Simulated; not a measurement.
Results of a calculation; reference values are marked as such.
The astatine anion At-, [Rn], held by a Watson sphere: a shell of charge +1 at radius R that stands for the Madelung well of a crystal (potential energy -1/R inside, -1/r outside, in hartree with lengths in bohr). Level of theory: scalar-relativistic Kohn-Sham, r2SCAN, spin-unpolarised, spherical densities, finite nucleus; meta-GGA in the generalised Kohn-Sham scheme; Fermi nuclear charge, rms radius of each element as measured or else 0.836 A^(1/3) + 0.57 fm (a radial shooting solver on a logarithmic mesh with Libxc functionals).

R (bohr)	e(5d) (eV)	e(6s) (eV)	e(6p) (eV)	<r> 6p (bohr)	sum of <r^2> (bohr^2)	X-ray form factor at sin(theta)/lambda = 0.2 1/angstrom
2.97	-39.799	-19.785	-7.234	2.661	85.72	71.495
3.09	-39.690	-19.637	-7.123	2.674	86.29	71.487
4.35	-38.646	-18.328	-5.927	2.777	90.77	71.463
4.74	-38.343	-17.991	-5.587	2.795	91.66	71.464
5.72	-37.650	-17.256	-4.839	2.824	93.17	71.469
6.17	-37.370	-16.968	-4.546	2.831	93.60	71.470
6.23	-37.334	-16.931	-4.509	2.832	93.65	71.470
6.41	-37.231	-16.825	-4.401	2.834	93.78	71.471

Time and hardware: 8 timed runs behind this took 0.16 to 0.17 s of wall time each (median 0.17 s), on one thread (processor not recorded).
